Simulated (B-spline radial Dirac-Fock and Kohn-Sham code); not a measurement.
# Electron momentum distribution of U³⁵⁺: Compton profiles

System: uranium as U³⁵⁺, configuration [Kr] 4d10 4f11.

Input file task.json (cfg lists n, l and occupation; rrms is the nuclear radius in fm):

```json
{"items": [{
  "Z": 92,
  "q": 35,
  "cfg": [[1, 0, 2], [2, 0, 2], [2, 1, 6], [3, 0, 2], [3, 1, 6], [3, 2, 10], [4, 0, 2], [4, 1, 6], [4, 2, 10], [4, 3, 11]],
  "A": 238,
  "rrms": 5.8571,
  "do": ["scatter"],
  "s": [0.0, 0.05, 0.1, 0.15, 0.2, 0.25, 0.3, 0.35, 0.4, 0.45, 0.5, 0.6, 0.7, 0.8, 0.9, 1.0, 1.1, 1.2, 1.4, 1.6, 1.8, 2.0, 2.5, 3.0, 3.5, 4.0, 5.0, 6.0],
  "pz": [0, 0.1, 0.2, 0.3, 0.4, 0.5, 0.6, 0.8, 1.0, 1.2, 1.4, 1.6, 1.8, 2.0, 2.5, 3.0, 4.0, 5.0, 7.0, 10.0, 15.0, 20.0, 30.0, 40.0, 60.0, 100.0],
  "hv_scatter": [1000, 2000, 8047.8, 10000, 20000, 30000, 200000, 1000000]
}]}
```

Command: `python xray_run.py task.json out`

These are calculated numbers from a B-spline atomic structure program; the model is the impulse approximation on relativistic Hartree-Fock (Dirac-Fock) wave functions, averaged over the configuration. pz is in atomic units of momentum; subshell profiles are per electron, for a selection of subshells; open shells are spread over both j values by their weights.

```
 pz   J total   J 2s1/2   J 3s1/2   J 3d3/2   J 4f7/2
  0     2.454    0.0267    0.0582    0.0242    0.0439
0.6     2.448    0.0266    0.0578    0.0242    0.0439
0.8     2.443    0.0266    0.0575    0.0242    0.0439
  1     2.436    0.0266    0.0572    0.0242    0.0439
1.2     2.429    0.0265    0.0568    0.0242    0.0439
1.4     2.419    0.0265    0.0563    0.0242    0.0439
1.6     2.409    0.0265    0.0557    0.0242    0.0439
1.8     2.396    0.0264    0.0551    0.0242    0.0439
  2     2.382    0.0263    0.0544    0.0242    0.0439
2.5     2.340    0.0262    0.0524    0.0242    0.0439
  3     2.287    0.0259    0.0501    0.0242    0.0439
  4     2.149    0.0254    0.0447    0.0242    0.0436
  5     1.971    0.0247    0.0386    0.0242    0.0428
  7     1.552    0.0230    0.0264    0.0239    0.0379
 10     1.000    0.0199    0.0126    0.0226    0.0246
 15    0.5183    0.0139   0.00486    0.0174   0.00782
 20    0.3015   0.00869   0.00447    0.0110   0.00212
 30    0.1226   0.00264   0.00234   0.00318  0.000168
 40   0.05909  0.000894  0.000596  0.000832  1.78e-05
 60   0.01947  0.000633  0.000140  7.23e-05    < 1e-6
100  0.004615  0.000335  8.55e-05  1.88e-06    < 1e-6
```

J(0) = 2.454. The 4d5/2 subshell gives the largest part, 14 %.

Mean momentum ⟨p⟩ by subshell (a.u.): 1s1/2 111, 2s1/2 39.6, 2p1/2 51.3, 2p3/2 41.3, 3s1/2 19.7, 3p1/2 23.4, 3p3/2 20.4, 3d3/2 24.5, 3d5/2 23.6, 4s1/2 10.8, 4p1/2 12.2, 4p3/2 11.0, 4d3/2 12.4, 4d5/2 12.1, 4f5/2 13.4, 4f7/2 13.2.
